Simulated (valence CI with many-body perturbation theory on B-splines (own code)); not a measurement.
Results of a calculation; reference values are marked as such.
Fm59+: what the settings do

Level of theory: valence CI with perturbative core correlation (CI+MBPT): five valence electrons over a frozen Dirac-Fock core [Kr], a basis of 6 s, 6 p, 5 d, 5 f, 1 g functions for each j, with the one-electron correlation potential Σ1, the two-electron term Σ2, the three-electron term Σ3, Breit, model QED; selected CI, second order for the rest, scaled by the run's own slope (own B-spline code, finite nucleus).

No measured spectrum was set against this ion. As an estimate, large intervals hold to a few tenths of a per cent, small ones and those within an open d or f shell to about a per cent. Only levels of the ground parity were solved; by the run's estimate the other parity begins above the list, which can be wrong where configurations are misplaced.

The reference run has the lowest level (4d3/2^4 4d5/2) J=5/2 and an ionisation energy of 3811.39 eV. Its largest variational space holds 9998 state functions.

Levels are named by their leading jj configuration (3d3/2^4 stands for four electrons in 3d with j = 3/2), which in mixed levels can hold well under half, so a name can repeat and another be missing. Letters in brackets count levels of one name in rising energy.

Changed runs:
A. box radius (bohr) 2.4888 → 3.78
B. cutoff of virtual states (hartree) 20000 → 228000
C. correlating orbitals by l 3 3 3 3 1 → 4 4 0 0 0; highest l with Σ1, explicit Σ2 and valence Breit (higher l get mean screening factors) 3 → 1
D. cutoff of virtual states (hartree) 20000 → 682.67 (bad on purpose)

Excitation energies of the reference run in cm⁻¹, and shifts in cm⁻¹:

```tsv
Level	Reference	A	B	C	D
(4d3/2^3 4d5/2^2) J=5/2 [a]	645787	-0.1	+1.2	-4335	-202
(4d3/2^3 4d5/2^2) J=7/2 [a]	699867	-0.2	+1.2	-2353	-189
(4d3/2^3 4d5/2^2) J=3/2 [a]	708905	-0.1	+1.2	-5589	-195
(4d3/2^3 4d5/2^2) J=11/2	710873	-0.2	+1.2	+2665	-181
(4d3/2^3 4d5/2^2) J=9/2	735688	-0.3	+1.2	-632	-178
(4d3/2^3 4d5/2^2) J=5/2 [b]	754707	-0.4	+1.2	-3072	-183
(4d3/2^3 4d5/2^2) J=7/2 [b]	773268	-0.3	+1.2	-2800	-175
(4d3/2^3 4d5/2^2) J=1/2	777774	-0.4	+1.2	-5648	-185
(4d3/2^3 4d5/2^2) J=3/2 [b]	865004	-0.3	+1.2	-8941	-185
(4d3/2^2 4d5/2^3) J=5/2 [a]	1338650	-0.1	+2.3	-8881	-400
(4d3/2^2 4d5/2^3) J=7/2 [a]	1383780	-0.3	+2.3	-6602	-387
(4d3/2^2 4d5/2^3) J=11/2	1389840	-0.3	+2.3	-1596	-380
Ionisation energy (eV)	3811.39	-0.00065	+0.00012	-1.11	-0.20
```

Time and hardware: 5 timed runs behind this needed 18 to 50 s of wall time each (median 46 s), on one thread of Arm Neoverse V2. The hosts were shared with other jobs.
